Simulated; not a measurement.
The americium ion Am65+, configuration [Ar] 3d10 4s2.

Method: Dirac Kohn-Sham, BLYP, spin-unpolarised, spherical densities, finite nucleus; Fermi nuclear charge, rms radius 5.9048 fm; computed with a radial shooting solver on a logarithmic mesh with Libxc functionals.

Energy parts (eV):
| part | energy |
|---|---|
| total | -727585.12 |
| kinetic | 926591.69 |
| electron-nucleus | -1755794.88 |
| Hartree | 111033.26 |
| exchange-correlation | -9415.20 |

Orbitals (lengths in bohr, moments of r in powers of bohr; r(90%) holds 90 % of the orbital's charge):
orbital  occ.  eigenvalue (eV)       <r^4>  r(90%)
1s1/2       2        -129300.3   1.651e-07  0.0242
2s1/2       2        -27776.12  0.00002179  0.0851
2p1/2       2        -27010.46  0.00001228  0.0734
2p3/2       4        -22491.03  0.00002440  0.0874
3s1/2       2        -9932.486   0.0007157   0.203
3p1/2       2        -9590.371   0.0005958   0.195
3p3/2       4        -8492.185   0.0009517   0.218
3d3/2       4        -7967.781   0.0005795   0.194
3d5/2       6        -7744.486   0.0006607   0.200
4s1/2       2        -4941.977    0.009599   0.385

The highest occupied level is 4s1/2 at -4942.0 eV. The density falls to 0.001 e/bohr^3 at r = 0.67 bohr. The electron density at the nucleus is 7.892e+06 e/bohr^3.

Timing: the run behind this took 0.08 s of wall time on one thread (processor not recorded).
